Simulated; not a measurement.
Reactions of `C[Si](Cl)(Cl)[GeH3]`.

Gas-phase electronic energies from the program, PBE0-D4/def2-TZVP geometries. CCSD(T)/CBS adds triple-zeta CCSD(T) − MP2 to the extrapolated MP2 energy (def2 sets, frozen cores). This one scheme is used for every species. For As, Ge outer-core shells are correlated without core-valence functions, which leaves a few kJ/mol of doubt a bond. Scalar relativity is left out up to krypton. Each species was taken in one conformer, which may not be the lowest. Close contacts that the SMILES don't draw, and that count in the energies: S···Al 2.53 Å in `F[SiH]([AlH2])S`.

(1) Order these by ΔE at CCSD(T)/CBS, lowest first. (Best estimate.)
A. `C[Si](Cl)(Cl)[GeH3]` + H₂S → `C[Si](S)(Cl)Cl` + GeH₄
B. `C[Si](Cl)(Cl)[GeH3]` + `B1CO[SiH2]1` → `C[SiH](Cl)[GeH3]` + `Cl[SiH]1BCO1`
C. `C[Si](Cl)(Cl)[GeH3]` + `F[SiH]([AlH2])S` → `C[Si](S)(Cl)Cl` + `F[SiH]([AlH2])[GeH3]`
D. `C[Si](Cl)(Cl)[GeH3]` + `[SiH3]S[SiH2]Cl` → `Cl[SiH2][S][GeH3]` + `C[Si]([SiH3])(Cl)Cl`
E. `C[Si](Cl)(Cl)[GeH3]` + `C[AsH][SiH3]` → `Cl[SiH](Cl)[GeH3]` + `CC[AsH][SiH3]`
F. `C[Si](Cl)(Cl)[GeH3]` + HCl → `C[Si](Cl)(Cl)Cl` + GeH₄
G. `C[Si](Cl)(Cl)[GeH3]` + `C#C` → `C#C[Si](C)(Cl)Cl` + GeH₄

Largest T1 diagnostic: 0.013, for `C#C`.

## Answers

(1) F (-0.87 eV), A (-0.47 eV), G (-0.25 eV), B (-0.07 eV), C (+0.10 eV), D (+0.32 eV), E (+0.61 eV).

Wall times of runs on species here (2 to 13 atoms): PBE0-D4/def2-TZVP relaxation (19 runs), 0.6 to 62 s each; PBE0-D4/def2-TZVP vibrational analysis (17 runs), 1.5 s to 4.3 min each. They ran on 2 to 4 threads of various Arm Neoverse and Intel Xeon processors (where recorded). Some hosts were shared, and the program was a development build.
